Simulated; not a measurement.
Sr, configuration [Kr] 5s1 4d1 (not the ground configuration). All-electron calculation, scalar-relativistic Kohn-Sham, PBE, spin-unpolarised, spherical densities, finite nucleus; Fermi nuclear charge, rms radius 4.224 fm. Program: a radial shooting solver on a logarithmic mesh with Libxc functionals.

Unscreened Slater integrals over Kohn-Sham orbitals (hartree).

F0(4d,4d): 0.23193
F2(4d,4d): 0.10153
F4(4d,4d): 0.062356
F0(4d,5s): 0.21075
G2(4d,5s): 0.080644
F0(4d,4p): 0.31846
F2(4d,4p): 0.11481
G1(4d,4p): 0.12378
G3(4d,4p): 0.073131
F0(4d,4s): 0.32616
G2(4d,4s): 0.075688
F0(5s,5s): 0.20177
F0(5s,4p): 0.25725
G1(5s,4p): 0.016416
F0(5s,4s): 0.26026
G0(5s,4s): 0.0094395
F0(4p,4p): 0.57261
F2(4p,4p): 0.29942
F0(4p,4s): 0.61205
G1(4p,4s): 0.40956
F0(4s,4s): 0.66174

Derived for the open shells (J is the average intra-shell exchange parameter used in DFT+U). 4d: Racah B = F2/49 - 5 F4/441 = 0.001365 hartree, C = 35 F4/441 = 0.004949 hartree, C/B = 3.63, F4/F2 = 0.614, J = (F2 + F4)/14 = 0.01171 hartree.

Run time: the calculation behind this took 0.12 s of wall time on one thread (processor not recorded).
